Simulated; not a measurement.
PBE exchange is replaced step by step with exact exchange (0 % is PBE, 25 % PBE0; no dispersion term), basis def2-SVP. System: `Fc1cc(-c2sc(C(F)(F)F)cc2F)sc1-c1cc(F)c(-c2cc(F)c(C(F)(F)F)s2)s1`. The state is a singlet with charge 0. Geometry: PBE-D4/def2-SVP.

Geometry of the singlet:

```xyz
36

F     0.3525   -1.9318   -3.3177
C     0.7862   -1.8445   -2.0526
C     1.7481   -2.7291   -1.5240
C     2.0420   -2.4470   -0.1899
C     2.9640   -3.1277    0.6801
S     3.9173   -4.4879    0.1313
C     4.6799   -4.6550    1.6860
C     5.6497   -5.7695    1.9393
F     5.0236   -6.9610    2.0995
F     6.5142   -5.9170    0.9074
F     6.3623   -5.5309    3.0616
C     4.2374   -3.7152    2.5981
C     3.2708   -2.8600    2.0164
F     2.6879   -1.8566    2.6866
S     1.1086   -1.0742    0.3837
C     0.3149   -0.8720   -1.1637
C    -0.6625    0.1529   -1.4059
C    -1.3593    0.4248   -2.5852
C    -2.2434    1.5134   -2.4320
F    -3.0142    1.9522   -3.4367
C    -2.2606    2.1072   -1.1663
C    -3.0479    3.2244   -0.7135
C    -4.0309    3.9258   -1.4141
C    -4.5817    4.9715   -0.6345
F    -5.5483    5.7699   -1.0913
C    -4.0396    5.0939    0.6372
C    -4.4369    6.0445    1.7190
F    -5.6190    5.7077    2.2927
F    -3.5044    6.0623    2.7044
F    -4.5752    7.3036    1.2473
S    -2.8191    3.8838    0.8933
S    -1.1311    1.2616   -0.1290
H     2.2038   -3.5416   -2.1047
H     4.5894   -3.6392    3.6340
H    -1.2360   -0.1364   -3.5177
H    -4.3426    3.6972   -2.4390
```

Single mean-field runs in def2-SVP are fitted with def2-universal-jkfit.

| exact exchange (%) | HOMO (eV) | LUMO (eV) | gap (eV) |
| --- | --- | --- | --- |
| 5 | -5.36 | -3.32 | 2.04 |
| 10 | -5.55 | -3.24 | 2.30 |
| 15 | -5.73 | -3.16 | 2.57 |
| 25 | -6.11 | -2.99 | 3.12 |
| 35 | -6.49 | -2.81 | 3.68 |
| 50 | -7.07 | -2.53 | 4.54 |

Question: Fit a straight line to the column «gap (eV)» against the share of exact exchange and predict its value at 0 %.

Answer: With x = exact exchange (%) and y = gap (eV): mean x = 23.33, mean y = 3.042; Σ(x − x̄)(y − ȳ) = 79.72, Σ(x − x̄)² = 1433; slope b = 0.05563, intercept a = ȳ − b·x̄ = 1.744. The residuals of the fitted rows reach 0.02. At x = 0 the line gives 1.744 + (0.05563 × 0) = 1.74; the run gave 1.78, 0.04 more than the line.

Run times: 7 timed runs behind this (inputs of 36 atoms) needed 4.4 to 8 s of wall time each (median 7 s), on one NVIDIA H100 GPU, with 2 threads of AMD EPYC 7R13. Of these: PBE-D4/def2-SVP single point, 6 s. Launch command: `dft run in.yaml --threads 2 --pin off --events-out ev --progress --plain --max-ram 32768MiB --backend cuda --devices 0, --max-vram 18GiB`. The hosts and some GPUs were shared, so the times are rough. The program was a development build.
